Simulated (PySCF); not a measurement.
17O chemical shifts

How the numbers were obtained: GIAO PBE0/pcSseg-1 shieldings, geometry from GFN2-xTB, in PySCF 2.14 (one computed conformer, averaged over atoms made equivalent by symmetry, fast rotation or ring inversion, non-relativistic Hamiltonian, gas phase).

Shieldings were converted by a linear fit to measured shifts: 17O (scatter 10.7 ppm rms, 12.2 ppm with the 3 outliers that the fit left out vs liquid water, solution or neat liquid). A few per cent of atoms miss by over 2 rms, more outside the fitted compound classes.

**Question.** Give the 17O shifts of `C=C1C[Si@](C)(Cl)O[SiH2]1`, `C#C[Si@H]1C=C(CO)[SiH2]O1`, `C#C[SiH2][Si@](O)(C=C)C=O`, `CO[C@@H]([SiH2]C=C=O)C(C)=S`, `C=CC[C@@H]1C[SiH2]C(=C)CO1`.

**Answer.** 
```csv
compound,environment,δ (ppm)
C=C1C[Si@](C)(Cl)O[SiH2]1,"oxygen bonded to 2 Si, in a 5-membered ring",39.6
[CH:1]#[C:2][Si@H:3]1[CH:4]=[C:5]([CH2:6][OH:7])[SiH2:8][O:9]1,O7: alcohol oxygen,4.2
[CH:1]#[C:2][Si@H:3]1[CH:4]=[C:5]([CH2:6][OH:7])[SiH2:8][O:9]1,"O9: oxygen bonded to 2 Si, in a 5-membered ring",-9.8
[CH:1]#[C:2][SiH2:3][Si@:4]([OH:5])([CH:6]=[CH2:7])[CH:8]=[O:9],O9: carbonyl oxygen,790.8
[CH:1]#[C:2][SiH2:3][Si@:4]([OH:5])([CH:6]=[CH2:7])[CH:8]=[O:9],"O5: oxygen bonded to Si, H",-38.6
[CH3:1][O:2][C@@H:3]([SiH2:4][CH:5]=[C:6]=[O:7])[C:8]([CH3:9])=[S:10],O7: carbonyl oxygen,246.1
[CH3:1][O:2][C@@H:3]([SiH2:4][CH:5]=[C:6]=[O:7])[C:8]([CH3:9])=[S:10],O2: ether oxygen,7.0
C=CC[C@@H]1C[SiH2]C(=C)CO1,ether oxygen,29.4
```

**Question.** Order these by 17O shift, lowest first.
A. C=C[C@](C=O)(C[SiH3])C1CC1
B. O=C[C@@H]1C[SiH2][C@H](C2CC2)C1
C. C=C1C[Si@](C)(Cl)O[SiH2]1

**Answer.** C (39.6 ppm, oxygen bonded to 2 Si, in a 5-membered ring), A (538.3 ppm, aldehyde oxygen), B (576.0 ppm, aldehyde oxygen).

Run times: 8 timed runs behind this (PBE0/pcSseg-1 NMR shielding; inputs of 17 to 24 atoms) took 36 s to 2 min of wall time each (median 59 s), on one thread of various Arm Neoverse and Intel Xeon processors. The hosts were shared with other jobs, which can slow a run.
